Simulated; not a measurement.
Problem. Ionisation ladder of uranium, from U88+ to U91+. Each ion is in the ground configuration listed by NIST, and IE = E(next ion) - E(this ion), with E = 0 for the bare nucleus. Calculated with a radial shooting solver on a logarithmic mesh with Libxc functionals: scalar-relativistic Kohn-Sham, PBEsol, spin-polarised, spherical densities, finite nucleus; open shells are filled with parallel spins first (spin-orbit coupling, left out, can overturn this in heavy ions); Fermi nuclear charge, rms radius 5.8571 fm.

species  configuration  IE, Delta-SCF (eV)  <r> HOMO (bohr)
U88+          [He] 2s2                   ?           0.0554
U89+          [He] 2s1                   ?           0.0552
U90+              [He]              130113           0.0136
U91+               1s1              132039           0.0135

Estimate the withheld Delta-SCF values.

Solution. U88+: 32468 eV (NIST 32400); U89+: 32921 eV (NIST 32837).

Time and hardware: 4 timed runs behind this needed 0.04 to 0.06 s of wall time each, on one thread (processor not recorded).
